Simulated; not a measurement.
Zr₂C₂. Charge 0, multiplicity 1. Geometry PBE0-D4/def2-TZVP.

```xyz
4

Zr    0.682    1.210   -0.277
Zr   -0.683   -1.210    0.277
C    -1.041    0.409   -0.779
C     1.041   -0.409    0.779
```

In the def2 sets Zr takes a core potential; there is no spin–orbit coupling. Another isomer (singlet) lies 0.05 eV lower at PBE0-D4/def2-TZVP; other spin states weren't run for this one.

Q: Estimate the orbital energies around the gap (eV) with HF/def2-TZVP, PBE-D4/def2-TZVP, r2SCAN-D4/def2-TZVP, PBE0-D4/def2-TZVP, ωB97M-V/def2-TZVP.

A: 
| orbital | HF/def2-TZVP | PBE-D4/def2-TZVP | r2SCAN-D4/def2-TZVP | PBE0-D4/def2-TZVP | ωB97M-V/def2-TZVP |
| --- | --- | --- | --- | --- | --- |
| HOMO−9 | -39.61 | -29.99 | -31.03 | -32.58 | -35.37 |
| HOMO−8 | -39.39 | -29.84 | -30.89 | -32.41 | -35.21 |
| HOMO−7 | -17.52 | -10.93 | -11.51 | -12.73 | -15.14 |
| HOMO−6 | -17.35 | -10.91 | -11.51 | -12.69 | -15.11 |
| HOMO−5 | -7.80 | -5.16 | -5.20 | -5.99 | -7.98 |
| HOMO−4 | -7.70 | -4.90 | -4.93 | -5.78 | -7.77 |
| HOMO−3 | -7.49 | -4.63 | -4.66 | -5.45 | -7.29 |
| HOMO−2 | -7.43 | -4.36 | -4.36 | -5.05 | -7.02 |
| HOMO−1 | -6.47 | -3.91 | -4.00 | -4.94 | -6.87 |
| HOMO | -5.86 | -3.58 | -3.61 | -4.31 | -6.14 |
| LUMO | -0.05 | -2.98 | -2.58 | -2.11 | -0.79 |
| LUMO+1 | 0.16 | -2.35 | -1.94 | -1.60 | -0.49 |
| LUMO+2 | 1.09 | -1.51 | -1.21 | -0.77 | 0.27 |
| LUMO+3 | 1.40 | -1.42 | -1.14 | -0.74 | 0.54 |
| LUMO+4 | 1.49 | -1.42 | -1.04 | -0.58 | 0.59 |
| LUMO+5 | 1.58 | -1.38 | -1.00 | -0.55 | 0.87 |

Timing: 5 timed runs behind this (inputs of 4 atoms) took 0.65 to 8 s of wall time each (median 1.6 s), on 4 threads of Arm Neoverse V1. Of these: PBE0-D4/def2-TZVP single point, 1.2 s; PBE-D4/def2-TZVP single point, 1.6 s; r2SCAN-D4/def2-TZVP single point, 3.4 s; wB97M-V/def2-TZVP single point, 8 s. Each time covers all that its run computed. The hosts were shared, so the times are rough. The program was a development build.
